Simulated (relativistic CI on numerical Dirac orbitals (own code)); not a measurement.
# Energy levels of Mc105+

These numbers are calculated, not measured: Dirac-Coulomb-Breit CI, orbitals from a KLI potential per configuration, model QED (radiative potential, 1s self-energy scaled to tabulated hydrogen-like ionisation energies up to Z = 110 and extrapolated), unscaled Slater integrals (own radial code, finite nucleus).

CI space (outside the closed core 1s2): 2s2 2p6, 2s2 2p5 3s, 2s2 2p5 3p, 2s2 2p5 3d, 2s 2p6 3s, 2s2 2p5 4s, 2s2 2p5 4p, 2s2 2p4 3s2, 2s 2p6 3p, 2s2 2p5 4d, 2s2 2p5 4f, 2s2 2p4 3s 3p, 2s 2p6 3d, 2s2 2p5 5s, 2s2 2p4 3s 3d, 2s2 2p5 5p, 2s2 2p4 3p2, 2s2 2p5 5d, 2s2 2p5 5f, 2s2 2p5 5g, 2s2 2p4 3p 3d, 2s2 2p4 3d2, 2s 2p5 3s2, 2s 2p6 4s, 2s 2p5 3s 3p, 2s 2p6 4p, 2s 2p6 4d, 2s 2p6 4f, 2s 2p5 3s 3d, 2s 2p5 3p2, 2s 2p5 3p 3d, 2s 2p6 5s, 2s 2p6 5p, 2s 2p6 5d, 2s 2p6 5f, 2s 2p6 5g. Levels of other configurations are missing.

```csv
No.,Configuration,Term,J,E (Ry),%,Landé g,jj configuration (%)
1,2s2 2p6,1S,0,0.00,100,,closed (100)
2,2s2 2p5 3s,3P°,2,1394.63,100,1.418,2p3/2^3 3s (100)
3,2s2 2p5 3s,1P°,1,1395.98,67,1.069,2p3/2^3 3s (100)
4,2s2 2p5 3p,3D,2,1415.17,50,1.084,2p3/2^3 3p1/2 (100)
5,2s2 2p5 3p,3P,1,1415.41,50,1.406,2p3/2^3 3p1/2 (100)
6,2s2 2p5 3p,3D,3,1682.56,100,1.269,2p3/2^3 3p3/2 (100)
7,2s2 2p5 3p,1P,1,1682.77,56,1.267,2p3/2^3 3p3/2 (100)
8,2s2 2p5 3p,3P,2,1684.57,67,1.269,2p3/2^3 3p3/2 (100)
9,2s2 2p5 3p,1S,0,1692.80,66,,2p3/2^3 3p3/2 (100)
10,2s2 2p5 3d,3P°,0,1703.38,100,,2p3/2^3 3d3/2 (100)
11,2s2 2p5 3d,3F°,3,1703.61,53,1.002,2p3/2^3 3d3/2 (100)
12,2s2 2p5 3d,3P°,1,1704.31,57,1.028,2p3/2^3 3d3/2 (100)
13,2s2 2p5 3d,3D°,2,1705.28,54,1.005,2p3/2^3 3d3/2 (100)
14,2s2 2p5 3d,3F°,4,1751.00,100,1.194,2p3/2^3 3d5/2 (100)
15,2s2 2p5 3d,1D°,2,1752.24,47,1.169,2p3/2^3 3d5/2 (100)
16,2s2 2p5 3d,3D°,3,1753.43,71,1.188,2p3/2^3 3d5/2 (100)
17,2s2 2p5 3d,1P°,1,1756.60,61,1.081,2p3/2^3 3d5/2 (100)
18,2s2 2p5 4s,3P°,2,2163.03,100,1.425,2p3/2^3 4s (100)
19,2s2 2p5 4s,1P°,1,2163.46,67,1.061,2p3/2^3 4s (100)
20,2s2 2p5 4p,3D,2,2171.15,50,1.091,2p3/2^3 4p1/2 (100)
21,2s2 2p5 4p,3P,1,2171.26,50,1.398,2p3/2^3 4p1/2 (100)
22,2s2 2p5 4p,3D,3,2279.97,100,1.278,2p3/2^3 4p3/2 (100)
23,2s2 2p5 4p,1P,1,2280.05,56,1.275,2p3/2^3 4p3/2 (100)
24,2s2 2p5 4p,3P,2,2280.74,67,1.278,2p3/2^3 4p3/2 (100)
25,2s2 2p5 4p,1S,0,2283.17,66,,2p3/2^3 4p3/2 (100)
26,2s2 2p5 4d,3P°,0,2287.85,100,,2p3/2^3 4d3/2 (100)
27,2s2 2p5 4d,3F°,3,2287.92,53,1.011,2p3/2^3 4d3/2 (100)
28,2s2 2p5 4d,3P°,1,2288.17,56,1.032,2p3/2^3 4d3/2 (100)
29,2s2 2p5 4d,3D°,2,2288.53,54,1.013,2p3/2^3 4d3/2 (100)
30,2s2 2p5 4d,3F°,4,2308.42,100,1.204,2p3/2^3 4d5/2 (100)
```

Energies count from the lowest computed level; ° marks odd parity. Filled j subshells are mostly left out of the jj labels.

The mean weight of the leading LS term, summed over parents, in these 30 levels is 71 %, and that of the leading jj configuration (from the same eigenvectors) 100 %, so jj coupling describes them better and the LS labels are nominal.

At this charge energies of transitions that change n are usually good to better than 1 %, and those within a shell (Δn = 0) to a few per cent.

LS names give the leading component of a level, which can be under half, so a name can repeat, a term be missing and a line seem to break the LS rules.

Run time: the run behind this needed 3 s of wall time on one thread (processor not recorded).
